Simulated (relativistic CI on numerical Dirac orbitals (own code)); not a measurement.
Calculated levels, Ra XLIX

These numbers are calculated, not measured: Dirac-Coulomb-Breit CI, KLI orbitals optimised for each configuration, a model potential for QED, unscaled Slater integrals (own radial code, finite nucleus).

Configuration list (outside the closed core [Ar] 3d10): 4s²4p⁶4d⁴, 4s²4p⁶4d³4f, 4s²4p⁵4d⁵, 4s²4p⁵4d⁴4f, 4s4p⁶4d⁵, 4s4p⁶4d⁴4f, 4s²4p⁶4d³5s, 4s²4p⁶4d²4f5s, 4s²4p⁶4d³5p, 4s²4p⁶4d³5d, 4s²4p⁵4d⁴5s, 4p⁶4d⁵4f, 4s²4p⁶4d³5f, 4s4p⁶4d³4f5s, 4s²4p⁶4d²5s5p, 4s²4p⁶4d³6s, 4s²4p⁶4d³6p, 4p⁶4d⁵5p, 4p⁶4d⁶, 4p⁵4d⁷, 4p⁵4d⁶4f, 4s²4p⁶4d²5s², 4s²4p⁶4d4f5s², 4s²4p⁵4d²4f5s², 4s4p⁶4d²4f5s². Double excitations out of closed p, d and f shells are left out; levels of such configurations are missing from the list, as are those of other unlisted configurations, and high levels can miss mixing partners. These lack a partner that the ground configuration has and come out too high: 4s²4p⁵4d⁴5s.

The lowest level is 4s²4p⁶4d⁴ ³P0, with 60 % of that term; Hund's rules for 4s²4p⁶4d⁴ give ⁵D with J = 0, of which the calculation keeps J, while another term leads.

| No. | Configuration | Term | J | E (cm⁻¹) | % | Lifetime (s) | jj configuration (%) |
| --- | --- | --- | --- | --- | --- | --- | --- |
| 1 | 4s²4p⁶4d⁴ | ³P | 0 | 0 | 60 |  | 4d3/2^4 (98) |
| 2 | 4s²4p⁶4d⁴ | ⁵D | 1 | 328601 | 56 | 1.17e-06 | 4d3/2^3 4d5/2 (98) |
| 3 | 4s²4p⁶4d⁴ | ³F | 4 | 381544 | 27 |  | 4d3/2^3 4d5/2 (98) |
| 4 | 4s²4p⁶4d⁴ | ⁵D | 2 | 395408 | 30 | 2.08e-04 | 4d3/2^3 4d5/2 (96) |
| 5 | 4s²4p⁶4d⁴ | ³F | 3 | 407709 | 30 | 6.48e-03 | 4d3/2^3 4d5/2 (97) |
| 6 | 4s²4p⁶4d⁴ | ⁵D | 2 | 697025 | 56 | 6.82e-07 | 4d3/2^2 4d5/2^2 (96) |
| 7 | 4s²4p⁶4d⁴ | ⁵D | 0 | 697105 | 66 | 4.95e-07 | 4d3/2^2 4d5/2^2 (98) |
| 8 | 4s²4p⁶4d⁴ | ³H | 4 | 709844 | 40 | 1.15e-06 | 4d3/2^2 4d5/2^2 (98) |
| 9 | 4s²4p⁶4d⁴ | ⁵D | 3 | 716064 | 48 | 1.17e-06 | 4d3/2^2 4d5/2^2 (96) |
| 10 | 4s²4p⁶4d⁴ | ³H | 5 | 733318 | 66 | 2.35e-06 | 4d3/2^2 4d5/2^2 (99) |
| 11 | 4s²4p⁶4d⁴ | ¹I | 6 | 747386 | 54 | 5.10e-03 | 4d3/2^2 4d5/2^2 (99) |
| 12 | 4s²4p⁶4d⁴ | ³D | 1 | 756211 | 44 | 1.21e-06 | 4d3/2^2 4d5/2^2 (97) |
| 13 | 4s²4p⁶4d⁴ | ³F | 3 | 767791 | 45 | 1.77e-06 | 4d3/2^2 4d5/2^2 (98) |
| 14 | 4s²4p⁶4d⁴ | ³G | 4 | 772514 | 52 | 5.81e-06 | 4d3/2^2 4d5/2^2 (98) |
| 15 | 4s²4p⁶4d⁴ | ³F | 2 | 780591 | 34 | 3.84e-06 | 4d3/2^2 4d5/2^2 (98) |
| 16 | 4s²4p⁶4d⁴ | ³F | 2 | 838855 | 51 | 9.61e-07 | 4d3/2^2 4d5/2^2 (98) |
| 17 | 4s²4p⁶4d⁴ | ³F | 4 | 855547 | 64 | 3.51e-06 | 4d3/2^2 4d5/2^2 (98) |
| 18 | 4s²4p⁶4d⁴ | ¹D | 2 | 912571 | 47 | 1.57e-05 | 4d3/2^2 4d5/2^2 (96) |
| 19 | 4s²4p⁶4d⁴ | ³P | 0 | 988481 | 50 | 2.92e-06 | 4d3/2^2 4d5/2^2 (91) |
| 20 | 4s²4p⁶4d⁴ | ⁵D | 4 | 1080152 | 40 | 5.53e-07 | 4d3/2 4d5/2^3 (97) |
| 21 | 4s²4p⁶4d⁴ | ³F | 3 | 1085774 | 40 | 4.96e-07 | 4d3/2 4d5/2^3 (98) |
| 22 | 4s²4p⁶4d⁴ | ³D | 1 | 1109159 | 46 | 4.01e-07 | 4d3/2 4d5/2^3 (98) |
| 23 | 4s²4p⁶4d⁴ | ³G | 5 | 1112976 | 66 | 9.93e-07 | 4d3/2 4d5/2^3 (99) |
| 24 | 4s²4p⁶4d⁴ | ³H | 6 | 1115889 | 54 | 1.19e-06 | 4d3/2 4d5/2^3 (99) |
| 25 | 4s²4p⁶4d⁴ | ³F | 2 | 1150725 | 45 | 6.28e-07 | 4d3/2 4d5/2^3 (97) |
| 26 | 4s²4p⁶4d⁴ | ³D | 3 | 1157841 | 36 | 8.40e-07 | 4d3/2 4d5/2^3 (98) |
| 27 | 4s²4p⁶4d⁴ | ¹S | 0 | 1188089 | 70 | 1.08e-06 | 4d3/2 4d5/2^3 (89) |
| 28 | 4s²4p⁶4d⁴ | ³F | 3 | 1222461 | 64 | 9.71e-07 | 4d3/2 4d5/2^3 (99) |
| 29 | 4s²4p⁶4d⁴ | ³P | 1 | 1222478 | 87 | 6.89e-07 | 4d3/2 4d5/2^3 (98) |
| 30 | 4s²4p⁶4d⁴ | ¹G | 4 | 1227276 | 63 | 8.80e-07 | 4d3/2 4d5/2^3 (98) |

Energies count from the lowest computed level; lifetimes are radiative, by E1, M1, E2, M2, E3 decay to levels of this space only; some are left blank where a channel outside the calculation adds to the decay or the decay crosses a small, uncertain gap. Filled j subshells are mostly left out of the jj labels.

The mean weight of the leading LS term, summed over parents, in these 30 levels is 51 %, and that of the leading jj configuration (from the same eigenvectors) 97 %, so jj coupling describes them better and the LS labels are nominal.

At this charge energies of transitions that change n are usually good to better than 1 %, and those within a shell (Δn = 0) to a few per cent.

LS names give the leading component of a level, which can be under half, so a name can repeat, a term be missing and a line seem to break the LS rules.

Time and hardware: the calculation behind this took 7.7 s of wall time on one thread of Intel Xeon 6975P-C (Granite Rapids). The host was shared with other jobs, which can slow a run.
